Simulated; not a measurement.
Two members of one family (Same ligands, another metal), computed with an electronic-structure code in the gas phase; def2 core potentials for Ag, no spin–orbit coupling. The two geometries come from different levels. Binding counts from free atoms in the multiplicity of their measured ground term, without zero-point energy. Names give formal oxidation states. A dash marks a value that wasn't run or was left out as unsound. The structures are stationary points that may keep the symmetry of their start.

First: Ag(PMe2H)H (singlet, charge 0, PBE0-D4/def2-SVP geometry).

| atom | x (Å) | y (Å) | z (Å) |
| --- | --- | --- | --- |
| Ag1 | -0.978 | 0.296 | -2.388 |
| P2 | -0.452 | 0.260 | -0.025 |
| C3 | -0.341 | -1.395 | 0.756 |
| C4 | 1.108 | 1.089 | 0.470 |
| H5 | -1.377 | 0.900 | 0.842 |
| H6 | -1.301 | -1.918 | 0.632 |
| H7 | -0.094 | -1.334 | 1.826 |
| H8 | 0.432 | -1.982 | 0.237 |
| H9 | 1.946 | 0.613 | -0.063 |
| H10 | 1.069 | 2.143 | 0.164 |
| H11 | 1.284 | 1.028 | 1.554 |
| H12 | -1.297 | 0.299 | -4.004 |

| level | HOMO (eV) | LUMO (eV) | gap (eV) | vertical IE (eV) | vertical triplet (eV) | binding per atom (eV) |
| --- | --- | --- | --- | --- | --- | --- |
| PBE-D4/def2-TZVP | -4.97 | -1.20 | 3.77 | 8.11 | 4.16 | 3.38 |
| BLYP-D4/def2-TZVP | -4.91 | -1.12 | 3.78 | – | – | 3.33 |
| r2SCAN-D4/def2-TZVP | -5.12 | -0.91 | 4.22 | 8.06 | 4.13 | 3.35 |
| r2SCAN-D4/def2-TZVPD | -5.14 | -0.98 | 4.16 | – | – | 3.35 |
| PBE0-D4/def2-TZVP | -5.90 | -0.46 | 5.44 | 8.01 | 4.16 | 3.33 |

Metal–donor distances: 1 × P 2.42 Å, 1 × H 1.65 Å.

Second: Cu(PMe2H)H (singlet, charge 0, PBE-D4/def2-SVP geometry).

```xyz
12

Cu   -1.452    1.214   -1.534
P     0.210    0.273   -0.436
C     0.431    0.817    1.318
C     0.156   -1.571   -0.311
H     1.546    0.456   -0.929
H     0.621    1.908    1.338
H     1.267    0.288    1.818
H    -0.510    0.624    1.870
H    -0.797   -1.866    0.171
H     0.171   -2.005   -1.331
H     1.006   -1.977    0.275
H    -2.649    1.839   -2.248
```

**Question.** Estimate the same table for the second.

**Answer.** 
```
               level  HOMO (eV)  LUMO (eV)  gap (eV)  vertical IE (eV)  vertical triplet (eV)  binding per atom (eV)
    PBE-D4/def2-TZVP      -4.84      -1.21      3.63              8.16                   4.16                   3.43
   BLYP-D4/def2-TZVP      -4.78      -1.11      3.66                 –                      –                   3.38
 r2SCAN-D4/def2-TZVP      -4.92      -0.94      3.98              8.05                   4.00                   3.40
r2SCAN-D4/def2-TZVPD      -4.93      -1.14      3.79                 –                      –                   3.40
   PBE0-D4/def2-TZVP      -5.87      -0.38      5.49              7.99                   4.04                   3.37
```

Metal–donor distances: 1 × P 2.20 Å, 1 × H 1.53 Å.

Wall time of the runs with 12 atoms in the input: BLYP-D4/def2-TZVP single point (2 runs), 2.1 to 4.8 s each; PBE-D4/def2-SVP relaxation, 4.2 s; PBE-D4/def2-TZVP single point (6 runs), 2.5 to 20 s each; PBE0-D4/def2-TZVP single point (6 runs), 3.2 to 40 s each; r2SCAN-D4/def2-TZVP single point (6 runs), 4.1 to 63 s each; r2SCAN-D4/def2-TZVPD single point (4 runs), 5.5 to 55 s each; PBE0-D4/def2-SVP relaxation, 29 s. They ran on 4 threads of Arm Neoverse V1 or Intel Xeon at 2.5 GHz. Launch command: `dft run in.yaml --threads 4 --pin off --events-out ev --progress --plain --max-ram 3916MiB`. This isn't a like-for-like benchmark. The hosts were shared, and the program was a development build.
